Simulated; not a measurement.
`BCB(B)F` + `[NH2][AlH2]` → `B[NH][AlH2]` + `BB(C)F` at 400 K and 1 bar (ligand exchange at a B–C bond).

Calculated with an electronic-structure code (gas phase, PBE0-D4/def2-TZVP geometries, no zero-point term in ΔE). CCSD(T)/CBS is the MP2 limit (def2-TZVPP, def2-QZVPP) plus CCSD(T) − MP2 in def2-TZVPP, frozen cores. This one scheme is used for every species. Each species was taken in one conformer, which may not be the lowest.

```tsv
species	CCSD(T)/CBS energy (Eh)	H − E (kJ/mol)	S (J/(mol·K))
`BCB(B)F`	-215.84147	228.2	381.5
`[NH2][AlH2]`	-299.14566	122.0	272.0
`B[NH][AlH2]`	-324.56557	160.0	314.9
`BB(C)F`	-190.46407	192.0	344.8
```

H − E and S are ideal-gas, rigid-rotor, harmonic terms from PBE0-D4/def2-TZVP, for one conformer and one mirror image of each species. 1 Eh = 2625.50 kJ/mol, R = 8.31446 J/(mol·K).

Task: By hand: ΔE, ΔH, ΔS and ΔG.

Result: ΔE = (-324.56557) + (-190.46407) − (-215.84147) − (-299.14566) = -0.04251 Eh = -111.6 kJ/mol. Δ(H − E) = 160.0 + 192.0 − 228.2 − 122.0 = 1.8, so ΔH = -109.8 kJ/mol. ΔS = 314.9 + 344.8 − 381.5 − 272.0 = 6.2 J/(mol·K). ΔG = -109.8 − 400 × (6.2)/1000 = -112.3 kJ/mol.

Task: By hand: the equilibrium constant, and the temperature at which ΔG would vanish if ΔH and ΔS stayed fixed.

Result: log₁₀ K = −ΔG/(RT ln 10) = 14.7. ΔH and −TΔS have one sign here, so there is no such temperature.

The number of gas molecules stays the same, so ΔS is small and ΔH decides. A doubt of 5 kJ/mol in ΔE shifts log₁₀ K by 0.7 here. Other conformers and mirror images would add mixing entropy, several J/(mol·K) or more a flexible species. Modes under 60 cm⁻¹, often nearly free rotors, make the harmonic entropy too high. These are equilibria of isolated gas molecules and say nothing of rates. Largest T1 diagnostic: 0.013 (customary marks: 0.02 for closed shells, 0.045 for open ones).

ΔS is within the doubt of such terms, so its sign, and with it that verdict, could turn.

Wall-clock times of runs on species here (6 to 11 atoms): PBE0-D4/def2-TZVPP single point (4 runs), 1.5 to 4 s each; MP2/def2-QZVPP single point (3 runs), 8.5 to 34 s each; PBE0-D4/def2-TZVP relaxation (4 runs), 9.5 to 91 s each; CCSD(T)/def2-TZVPP single point (4 runs), 8 s to 9.5 min each; PBE0-D4/def2-TZVP vibrational analysis (4 runs), 46 s to 3.6 min each; CCSD(T)/def2-QZVPP single point, 77 s. They ran on 2 threads of various AMD EPYC and Arm Neoverse processors (where recorded). Some hosts were shared, so the times are rough. The program was a development build.
